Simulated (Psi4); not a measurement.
C7H7, charge +1, singlet, at a GFN2-xTB geometry (a state made from the parent by changing its charge); MP2/6-31G** (Psi4 1.11).

Psi4 was given this input:
```
memory 2 GB

molecule {
1 1
C     1.00775667   -0.50718919    0.64955833
C     1.57459594   -0.20790200   -0.44432636
C     0.28616887    0.67068807   -0.79474625
C    -0.86067672   -0.30333945   -1.09620792
C    -1.20690326   -0.89185840    0.03565808
C    -0.32488913   -0.28032693    1.14656518
C    -0.22362313    1.17909873    0.59808695
H     2.45556630   -0.34108755   -1.02824420
H     0.55776112    1.41929589   -1.53534718
H    -1.28266768   -0.41423195   -2.07663360
H    -1.95628694   -1.63288285    0.22907774
H    -0.58026956   -0.46558062    2.18081297
H     0.48561711    1.81115741    1.12981011
H    -1.19429584    1.66830475    0.53299621
}

set {
  basis 6-31g**
}

energy('mp2')
print_variables()
```

What the program printed (banner, timings and long lists left out):

```
    SCF Algorithm Type (re)set to DF.

   => Loading Basis Set <=

    Name: 6-31G**
    Role: ORBITAL
    Keyword: BASIS

         ---------------------------------------------------------
                                   SCF
               by Justin Turney, Rob Parrish, Andy Simmonett
                          and Daniel G. A. Smith
                              RHF Reference
         ---------------------------------------------------------

  ==> Geometry <==

    Molecular point group: c1
    Full point group: C1

    Geometry (in Angstrom), charge = 1, multiplicity = 1:

       Center              X                  Y                   Z               Mass
    ------------   -----------------  -----------------  -----------------  -----------------
         C            0.991253155668    -0.484906196504     0.643374280409    12.000000000000
         C            1.558092425668    -0.185619006504    -0.450510409591    12.000000000000
         C            0.269665355668     0.692971063496    -0.800930299591    12.000000000000
         C           -0.877180234332    -0.281056456504    -1.102391969591    12.000000000000
         C           -1.223406774332    -0.869575406504     0.029474030409    12.000000000000
         C           -0.341392644332    -0.258043936504     1.140381130409    12.000000000000
         C           -0.240126644332     1.201381723496     0.591902900409    12.000000000000
         H            2.439062785668    -0.318804556504    -1.034428249591     1.007825032230
         H            0.541257605668     1.441578883496    -1.541531229591     1.007825032230
         H           -1.299171194332    -0.391948956504    -2.082817649591     1.007825032230
         H           -1.972790454332    -1.610599856504     0.222893690409     1.007825032230
         H           -0.596773074332    -0.443297626504     2.174628920409     1.007825032230
         H            0.469113595668     1.833440403496     1.123626060409     1.007825032230
         H           -1.210799354332     1.690587743496     0.526812160409     1.007825032230

  Running in c1 symmetry.

  Rotational constants: A =      0.15314  B =      0.12611  C =      0.11170 [cm^-1]
  Rotational constants: A =   4590.93986  B =   3780.56185  C =   3348.62773 [MHz]
  Nuclear repulsion =  280.748494444683843

  Charge       = 1
  Multiplicity = 1
  Electrons    = 48
  Nalpha       = 24
  Nbeta        = 24

  ==> Algorithm <==

  SCF Algorithm Type is DF.
  DIIS enabled.
  MOM disabled.
  Fractional occupation disabled.
  Guess Type is SAD.
  Energy threshold   = 1.00e-08
  Density threshold  = 1.00e-08
  Integral threshold = 1.00e-12

  ==> Primary Basis <==

  Basis Set: 6-31G**
    Blend: 6-31G**
    Number of shells: 63
    Number of basis functions: 140
    Number of Cartesian functions: 140
    Spherical Harmonics?: false
    Max angular momentum: 2

   => Loading Basis Set <=

    Name: (6-31G** AUX)
    Role: JKFIT
    Keyword: DF_BASIS_SCF

  ==> Integral Setup <==

  SCF_SUBTYPE=INCORE selected. In-core MEM_DF algorithm will be used.
  Using in-core AOs.

  ==> MemDFJK: Density-Fitted J/K Matrices <==

    J tasked:                   Yes
    K tasked:                   Yes
    wK tasked:                   No
    Algorithm:                 Core
    Schwarz Cutoff:           1E-12
    Mask sparsity (%):       1.6327
    Fitting Condition:        1E-10

   => Auxiliary Basis Set <=

  Basis Set: (6-31G** AUX)
    Blend: CC-PVDZ-JKFIT
    Number of shells: 231
    Number of basis functions: 742
    Number of Cartesian functions: 742
    Spherical Harmonics?: false
    Max angular momentum: 3

  Minimum eigenvalue in the overlap matrix is 1.0498320046E-03.
  Reciprocal condition number of the overlap matrix is 1.1863072651E-04.
    Using symmetric orthogonalization.

  ==> Pre-Iterations <==

  SCF Guess: Superposition of Atomic Densities via on-the-fly atomic UHF (no occupation information).

   -------------------------
    Irrep   Nso     Nmo
   -------------------------
     A        140     140
   -------------------------
    Total     140     140
   -------------------------

  ==> Iterations <==

                           Total Energy        Delta E     RMS |[F,P]|

   @DF-RHF iter SAD:  -268.78004386146148   -2.68780e+02   0.00000e+00
   @DF-RHF iter   1:  -268.61805560975108    1.61988e-01   2.68653e-03 DIIS/ADIIS
   @DF-RHF iter   2:  -268.70333868876844   -8.52831e-02   1.21524e-03 DIIS/ADIIS
   @DF-RHF iter   3:  -268.71818182756380   -1.48431e-02   4.33673e-04 DIIS/ADIIS
   @DF-RHF iter   4:  -268.72098521205601   -2.80338e-03   1.58975e-04 DIIS/ADIIS
   @DF-RHF iter   5:  -268.72137838661575   -3.93175e-04   5.24108e-05 DIIS
   @DF-RHF iter   6:  -268.72150505077281   -1.26664e-04   2.55532e-05 DIIS
   @DF-RHF iter   7:  -268.72154359931949   -3.85485e-05   1.34296e-05 DIIS
   @DF-RHF iter   8:  -268.72155651846390   -1.29191e-05   5.53680e-06 DIIS
   @DF-RHF iter   9:  -268.72155943818910   -2.91973e-06   3.04886e-06 DIIS
   @DF-RHF iter  10:  -268.72156038525048   -9.47061e-07   1.73971e-06 DIIS
   @DF-RHF iter  11:  -268.72156076388990   -3.78639e-07   7.44931e-07 DIIS
   @DF-RHF iter  12:  -268.72156082507524   -6.11853e-08   2.60545e-07 DIIS
   @DF-RHF iter  13:  -268.72156083000931   -4.93407e-09   1.07850e-07 DIIS
   @DF-RHF iter  14:  -268.72156083046207   -4.52758e-10   4.03701e-08 DIIS
   @DF-RHF iter  15:  -268.72156083054938   -8.73115e-11   1.60468e-08 DIIS
   @DF-RHF iter  16:  -268.72156083055944   -1.00613e-11   9.55896e-09 DIIS
  Energy and wave function converged.

  ==> Post-Iterations <==

    Orbital Energies [Eh]
    ---------------------

    Doubly Occupied:

[...]
    Virtual:

[...]
    Final Occupation by Irrep:
              A
    DOCC [    24 ]
    NA   [    24 ]
    NB   [    24 ]

  @DF-RHF Final Energy:  -268.72156083055944

   => Energetics <=

    Nuclear Repulsion Energy =            280.7484944446838426
    One-Electron Energy =                -907.8499225263540211
    Two-Electron Energy =                 358.3798672511107384
    Total Energy =                       -268.7215608305594401

Computation Completed

Properties will be evaluated at   0.000000,   0.000000,   0.000000 [a0]

Properties computed using the SCF density matrix

 Multipole Moments:

 ------------------------------------------------------------------------------------
     Multipole            Electronic (a.u.)      Nuclear  (a.u.)        Total (a.u.)
 ------------------------------------------------------------------------------------

 L = 1.  Multiply by 2.5417464519 to convert [e a0] to [Debye]
 Dipole X            :          2.2464630           -1.5281691            0.7182940
 Dipole Y            :         -2.0679812            2.0633291           -0.0046521
 Dipole Z            :          0.6688049           -0.5726216            0.0961832
 Magnitude           :                                                    0.7247200

 ------------------------------------------------------------------------------------

  //>>>>>>>>>>>>>>>>>>>>>>>>>>>>>>>>>>>//
  //               DFMP2               //
  //<<<<<<<<<<<<<<<<<<<<<<<<<<<<<<<<<<<//

   => Loading Basis Set <=

    Name: (6-31G** AUX)
    Role: RIFIT
    Keyword: DF_BASIS_MP2

	 --------------------------------------------------------
	                          DF-MP2
	      2nd-Order Density-Fitted Moller-Plesset Theory

	        Rob Parrish, Justin Turney, Andy Simmonett,
	           Ed Hohenstein, and C. David Sherrill
	 --------------------------------------------------------

   => Auxiliary Basis Set <=

  Basis Set: (6-31G** AUX)
    Blend: CC-PVDZ-RI
    Number of shells: 168
    Number of basis functions: 490
    Number of Cartesian functions: 567
    Spherical Harmonics?: true
    Max angular momentum: 3

	 --------------------------------------------------------
	                 NBF =   140, NAUX =   490
	 --------------------------------------------------------
	   CLASS    FOCC     OCC    AOCC    AVIR     VIR    FVIR
	   PAIRS       0      24      24     116     116       0
	 --------------------------------------------------------

	-----------------------------------------------------------
	 ==================> DF-MP2 Energies <====================
	-----------------------------------------------------------
	 Reference Energy          =    -268.7215608305594401 [Eh]
	 Singles Energy            =      -0.0000000000000000 [Eh]
	 Same-Spin Energy          =      -0.2382512232684816 [Eh]
	 Opposite-Spin Energy      =      -0.7174275539620462 [Eh]
	 Correlation Energy        =      -0.9556787772305277 [Eh]
	 Total Energy              =    -269.6772396077899430 [Eh]
	-----------------------------------------------------------
	 ================> DF-SCS-MP2 Energies <==================
	-----------------------------------------------------------
	 SCS Same-Spin Scale       =       0.3333333333333333 [-]
	 SCS Opposite-Spin Scale   =       1.2000000000000000 [-]
	 SCS Same-Spin Energy      =      -0.0794170744228272 [Eh]
	 SCS Opposite-Spin Energy  =      -0.8609130647544554 [Eh]
	 SCS Correlation Energy    =      -0.9403301391772826 [Eh]
	 SCS Total Energy          =    -269.6618909697367030 [Eh]
	-----------------------------------------------------------

  Variable Map:
  ----------------------------------------------------------------------------
[...]
  Array Variable Map:
  ----------------------------------------------------------------------------
[...]
[...]
```
